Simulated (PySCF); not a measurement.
B(H)(F)2(OH2) (BF2H3O), SMILES FBF.O (of its parts, which are bonded in the computed structure), neutral, multiplicity 1. Atoms are numbered in the order given.

```xyz
7

B     -0.3297     0.4616     0.0000
H     -0.3269     1.6793     0.0000
F     -0.6930    -0.1850     1.1519
F     -0.6930    -0.1850    -1.1519
O      1.4348     0.0537     0.0000
H      1.4853    -0.5436     0.7770
H      1.4853    -0.5436    -0.7770
```
Charge 0, spin multiplicity 1.

Geometry optimised at PBE-D3(BJ)/def2-SVP.

These are PBE/def2-TZVPD (PySCF) values and carry that method's errors.

Mulliken values depend strongly on the basis, most of all with diffuse functions as here. Atomic charges (e):

```
atom    IAO  Mulliken
----  -----  --------
B1     0.49      0.38
H2    -0.04     -0.04
F3    -0.36     -0.32
F4    -0.36     -0.32
O5    -0.51     -0.41
H6     0.39      0.35
H7     0.39      0.35
```
